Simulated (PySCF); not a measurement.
## Electron correlation in Hs⁶⁵⁺ (hassium, charge +65)

Starting occupation: [Kr] 4d7, 4d3/2 with m_j = -3/2, -1/2, +1/2, +3/2, 4d5/2 with m_j = +1/2, +3/2, +5/2. All numbers are calculated (PySCF 2.14, X2C-1e with screened-nucleus spin-orbit coupling, Gaussian nucleus, in an uncontracted even-tempered set (15 s from 12 bohr⁻², ratio 2.8; 14 p from 16 bohr⁻², ratio 2.8; 9 d from 16 bohr⁻², ratio 2.8; 3 f from 64 bohr⁻², ratio 3)). Frozen: [Ar] 3d10; 15 electrons correlated; the 86 highest virtual spinors left out.

MP2 pair energies summed by pair of shells (mhartree):

```csv
pair,energy,share (%)
4d3/2-4p3/2,-52.05,17.4
4d5/2-4p3/2,-46.29,15.5
4d3/2-4d5/2,-44.60,14.9
4d3/2-4d3/2,-30.70,10.3
4p3/2-4p3/2,-20.02,6.7
4p1/2-4p3/2,-15.73,5.3
4d3/2-4s1/2,-15.18,5.1
4d3/2-4p1/2,-14.40,4.8
4p3/2-4s1/2,-13.57,4.5
4d5/2-4p1/2,-11.11,3.7
4d5/2-4s1/2,-10.55,3.5
4d5/2-4d5/2,-9.11,3.0
4p1/2-4s1/2,-7.78,2.6
4p1/2-4p1/2,-4.67,1.6
4s1/2-4s1/2,-3.62,1.2
```

Total MP2 correlation energy: -299.38 mhartree.

At this charge the one-electron X2C treatment keeps the bare 1/r₁₂, with no two-electron picture change or Breit term. The effect here is smaller than on the frozen 1s shell.

Run time: the PySCF run behind this took 0.39 s on one thread of AMD EPYC 9R45. The host was shared with other jobs, which can slow a run. Work shared with other runs, such as the integrals, isn't counted.
